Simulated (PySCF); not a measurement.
Y2(mu-F)2(F)4 (F₆Y₂), SMILES [F][Y]([F])[F].[F][Y]([F])[F] (of the two monomers; the molecule is their bridged dimer), neutral, multiplicity 1. Atoms are numbered in the order given.

```xyz
8

Y      0.0000     0.0000     1.7596
Y      0.0000     0.0000    -1.7596
F     -1.3126     0.0000     0.0000
F      0.0000     1.7047     2.7938
F      0.0000    -1.7047     2.7938
F      1.3126     0.0000     0.0000
F      0.0000     1.7047    -2.7938
F      0.0000    -1.7047    -2.7938
```

The structure is a stationary point at B3LYP-D3(BJ)/def2-SVP. The def2 effective core potentials stand for the cores of Y; spin–orbit coupling is left out.

Calculation: r2SCAN/def2-TZVP in PySCF.

Computed frontier levels, gap, dipole moment:
* **highest occupied level**: -9.26 eV
* **lowest empty level**: -2.21 eV
* **orbital gap**: 7.05 eV
* **dipole moment**: 0.00 D
* **quadrupole, principal values (traceless, Buckingham form, about the centre of nuclear charge)**: -12.57, -11.34, 23.91 D·Å
